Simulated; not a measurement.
Saddle point of CH6S2Si, closed shell (CH₆S₂Si ([CH3][SiH]([SH])[SH]) → CH₄SSi ([CH3][SiH][S]) + H₂S (still joined by a long Si–S bond); bonds formed: S2–H4; bonds broken: S3–H4; bonds weakened to dative contacts: Si1–S2), PBE0-D4/def2-TZVP structure:

Si1  (-0.631, 0.195, 0.015)
S2  (1.222, 0.938, -1.302)
S3  (-1.643, -0.547, -1.558)
H4  (0.215, 0.163, -2.014)
H5  (-1.028, 1.475, 0.666)
C6  (0.204, -0.901, 1.263)
H7  (0.601, 2.081, -1.639)
H8  (0.738, -1.715, 0.771)
H9  (-0.568, -1.348, 1.897)
H10  (0.892, -0.342, 1.901)
(Å)

Energies are electronic, without zero-point energy. Barriers and step energies count from the start structure reached by relaxing down the imaginary mode; all methods use the PBE0-D4 structures, on which another method's saddle can fall below an end. Program: an electronic-structure code. Basis: def2-TZVPP, with def2-QZVPP for the basis limit. Cores are frozen in the correlated methods. B3LYP uses VWN-RPA correlation. Extrapolation: Hartree–Fock as exp(−7.88 √X), correlation as X^−2.97.

| method | barrier (eV) | step energy (eV) |
| --- | --- | --- |
| SPW92 | 1.262 | 1.315 |
| PBE-D4 | 1.368 | 1.288 |
| BLYP-D4 | 1.452 | 1.253 |
| r2SCAN-D4 | 1.494 | 1.350 |
| B97M-V | 1.570 | 1.352 |
| PBE0-D4 | 1.537 | 1.388 |
| B3LYP-D4 | 1.587 | 1.343 |
| r2SCAN0-D4 | 1.604 | 1.414 |
| BHLYP-D4 | 1.780 | 1.447 |
| CAM-B3LYP-D4 | 1.697 | 1.420 |
| wB97X-V | 1.729 | 1.458 |
| wB97M-V | 1.656 | 1.396 |
| B2PLYP | 1.623 | 1.368 |
| PBE-QIDH | ? | 1.441 |
| RPA on PBE | ? | 1.380 |
| HF | ? | 1.528 |
| MP2 | 1.605 | 1.392 |
| CCSD | 1.779 | 1.449 |
| CCSD(T) | 1.678 | 1.408 |

(1) Fill in the withheld barriers. (An estimate is asked for; the value comes from the calculation.)

T1 diagnostic: at most 0.013.

Results:

(1) The calculation gives: RPA on PBE 1.671; PBE-QIDH 1.639; HF 2.095 eV. Each is the energy of the saddle less that of the start structure, by the same method.

For comparison, the barrier by CCSD(T) at an estimated basis limit (MP2 extrapolated from triple and quadruple zeta, plus CCSD(T) − MP2 in triple zeta) is 1.644 eV.

Labels in which every atom is bracketed show which atoms are joined, not bond orders.

For scale, one of the runs: CCSD(T)/def2-TZVPP, 241 basis functions (an equivalent command: `dft run in.yaml --threads 4`). The run took 89 s on 4 CPU threads (shared host), with 4.2 GiB of host memory at its peak.
